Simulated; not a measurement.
Calculated with an electronic-structure code (gas phase, PBE0-D4/def2-TZVP geometries, no zero-point term in ΔE). CBS: MP2 limit from def2 TZ/QZ plus the TZ coupled-cluster correction, frozen cores. Functionals use def2-TZVPP. B3LYP here is the variant with VWN-RPA as its local correlation; programs differ in this. For Ga outer-core shells are correlated without core-valence functions, which leaves a few kJ/mol of doubt a bond. Scalar relativity is left out up to krypton.

Reaction (ligand exchange at the Si–C bond): `C#CC([SiH3])[SiH3]` + `[OH][GaH2]` → `[SiH3][O][GaH2]` + `C#CC[SiH3]`

`C#CC([SiH3])[SiH3]`:

```xyz
13

C     0.209   -2.114   -1.491
C     0.388   -1.191   -0.740
C     0.536   -0.066    0.149
Si    0.247    1.544   -0.801
Si   -0.646   -0.248    1.615
H     0.065   -2.934   -2.153
H     1.555   -0.027    0.555
H     1.204    1.642   -1.931
H     0.450    2.693    0.121
H    -1.144    1.566   -1.318
H    -2.046   -0.237    1.121
H    -0.375   -1.521    2.327
H    -0.442    0.894    2.546
```

`[OH][GaH2]`:

Cartesian coordinates in Å:
```
O 0.864 0.159 -0.925
Ga -0.363 0.172 0.376
H 1.151 -0.719 -1.184
H -0.829 -1.211 0.941
H -0.823 1.599 0.791
```

`[SiH3][O][GaH2]`:

Z-matrix (Å, degrees):
```
Si
O 1 1.629
H 1 1.488 2 110.0
H 1 1.492 2 111.4 3 120.2
H 1 1.488 2 110.0 3 -119.7
Ga 2 1.785 1 139.3 3 -120.2
H 6 1.555 2 113.8 1 179.9
H 6 1.561 2 116.0 1 -0.1
```

`C#CC[SiH3]`:

```xyz
10

C    -0.246   -0.006   -2.360
C    -0.449   -0.252   -1.202
C    -0.641   -0.509    0.207
Si    0.653    0.406    1.243
H    -0.078    0.202   -3.390
H    -1.638   -0.188    0.526
H    -0.567   -1.581    0.418
H     0.536    1.867    1.011
H     2.012   -0.053    0.864
H     0.418    0.115    2.683
```

```json
{"level": "PBE-D4", "ΔE (kJ/mol)": "-80.6", "difference from CCSD(T)/CBS": "14.3"}
{"level": "r2SCAN-D4", "ΔE (kJ/mol)": "-94.0", "difference from CCSD(T)/CBS": "0.9"}
{"level": "PBE0-D4", "ΔE (kJ/mol)": "-87.5", "difference from CCSD(T)/CBS": "7.4"}
{"level": "B3LYP-D4", "ΔE (kJ/mol)": "-98.2", "difference from CCSD(T)/CBS": "-3.3"}
{"level": "ωB97M-V", "ΔE (kJ/mol)": "-95.1", "difference from CCSD(T)/CBS": "-0.2"}
{"level": "r2SCAN", "ΔE (kJ/mol)": "-95.4", "difference from CCSD(T)/CBS": "-0.5"}
{"level": "PBE0", "ΔE (kJ/mol)": "-91.5", "difference from CCSD(T)/CBS": "3.4"}
{"level": "B3LYP", "ΔE (kJ/mol)": "-105.4", "difference from CCSD(T)/CBS": "-10.5"}
{"level": "HF/def2-TZVPP", "ΔE (kJ/mol)": "-127.6", "difference from CCSD(T)/CBS": "-32.7"}
{"level": "MP2/def2-TZVPP", "ΔE (kJ/mol)": "-94.3", "difference from CCSD(T)/CBS": "0.6"}
{"level": "SCS-MP2/def2-TZVPP", "ΔE (kJ/mol)": "-101.5", "difference from CCSD(T)/CBS": "-6.6"}
{"level": "CCSD/def2-TZVPP", "ΔE (kJ/mol)": "-101.3", "difference from CCSD(T)/CBS": "-6.4"}
{"level": "HF/def2-QZVPP", "ΔE (kJ/mol)": "-128.9", "difference from CCSD(T)/CBS": "-34.0"}
{"level": "MP2/def2-QZVPP", "ΔE (kJ/mol)": "-93.9", "difference from CCSD(T)/CBS": "1.0"}
{"level": "MP2/CBS(def2)", "ΔE (kJ/mol)": "-92.8", "difference from CCSD(T)/CBS": "2.1"}
{"level": "CCSD/CBS(def2)", "ΔE (kJ/mol)": "-99.8", "difference from CCSD(T)/CBS": "-4.9"}
{"level": "CCSD(T)/CBS", "ΔE (kJ/mol)": "-94.9", "difference from CCSD(T)/CBS": "0"}
```

Largest T1 diagnostic among the species: 0.015.

In def2-TZVPP, CCSD(T) changes the Hartree–Fock value by +31.2 kJ/mol (the triples alone add +4.9 kJ/mol) and MP2 changes it by +33.3 kJ/mol. The D4 term adds +7.2 kJ/mol with B3LYP and +4.1 kJ/mol with PBE0; it sums over pairs of atoms, weighted by their polarisabilities, and B3LYP, whose exchange is more repulsive, gets the larger term.

CCSD(T)/CBS has its own doubt, a few kJ/mol and more with outer-core shells, so smaller differences from it don't rank the levels.

Wall times of runs on species here (5 to 13 atoms): PBE-D4/def2-TZVPP single point (4 runs), 1.4 to 3.2 s each on 2 to 4 threads; B3LYP-D4/def2-TZVPP single point (4 runs), 2.6 to 7 s each on 2 to 4 threads; CCSD(T)/def2-QZVPP single point, 4.3 s on one NVIDIA H100 GPU, with 2 threads; wB97M-V/def2-TZVPP single point (4 runs), 6.5 to 16 s each on 2 to 4 threads; PBE0-D4/def2-TZVP relaxation (4 runs), 13 to 43 s each on 2 to 4 threads; PBE0-D4/def2-TZVP vibrational analysis (3 runs), 48 s to 1.9 min each on 2 to 4 threads. They ran on various AMD EPYC and Arm Neoverse processors (where recorded). Some hosts and some GPUs were shared with other jobs. The program was a development build.
